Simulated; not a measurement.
The gradient vanishes at this geometry of [LaH4]−.

```xyz
5

La     0.0000     0.0000     0.0000
H      2.3115     0.0000     0.0000
H      0.0000     2.3115     0.0000
H     -2.3115     0.0000     0.0000
H      0.0000    -2.3115     0.0000
```
Charge -1, spin multiplicity 1.

Q: Minimum or saddle, according to PBE/def2-TZVPD with def2 ECPs, restricted?

A: Saddle of order 4, 704i, 449i, 299i, 299i cm⁻¹. Harmonic wavenumbers (cm⁻¹): 704i, 449i, 299i, 299i, 522, 952 (the lowest ones). The lowest imaginary mode moves mainly H2, H3, H4, H5. Stepping along it and relaxing lowers the energy by 40.4 kcal/mol: the bonds are kept, in a shape that is tetrahedral (that point against this one: H–La 2.23 against 2.31 Å; sorted bond angles differing by up to 71°), and the point group is then Td (minimum). Spin–orbit coupling is left out, which matters for heavy atoms.
